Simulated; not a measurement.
Values are calculated unless marked as measured or tabulated.
Question: These are the eigenvalues of the occupied orbitals of an atom or ion with whole-number occupations (hartree). Code: a radial shooting solver on a logarithmic mesh with Libxc functionals. Model: scalar-relativistic Kohn-Sham, PBE, spin-polarised, spherical densities, point nucleus.

orbital  eigenvalue
1s down   -5967.164
1s up     -5967.163
2s up     -1177.624
2s down   -1177.622
2p up     -918.6055
2p down   -918.6034
3s up     -309.3596
3s down   -309.3593
3p up     -239.6247
3p down   -239.6243
3d up     -192.2047
3d down   -192.2034
4s up     -84.77661
4s down   -84.77494
4p up     -62.18958
4p down   -62.18809
4d up     -44.11534
4d down   -44.11351
4f up     -26.44145
4f down   -26.43983
5s up     -20.26393
5s down   -20.25984
5p up     -12.92336
5p down   -12.92021
5d up      -6.57366
5d down    -6.57086
6s up      -3.02632
6s down    -3.00017
6p up      -1.30360
6p down    -1.24429
5f up      -0.78283
5f down    -0.76878
6d up      -0.10129

Which element is it, and in what charge state? The configuration may be excited. Open shells, if any, are filled with parallel spins first.

Answer: Z = 105, dubnium, charge 0: Db in [Rn] 5f14 6d5. The list shows which subshells hold electrons but not how many an open one holds; the 1s level, -5967.2 hartree, gives Z - s = 109.2 by -(Z - s)^2/2, which with screening and relativity narrows Z to a few neighbours, and the depths of the outer levels then fix element, charge and occupations together.

Cost: the calculation behind this needed 0.39 s of wall time on one thread (processor not recorded).
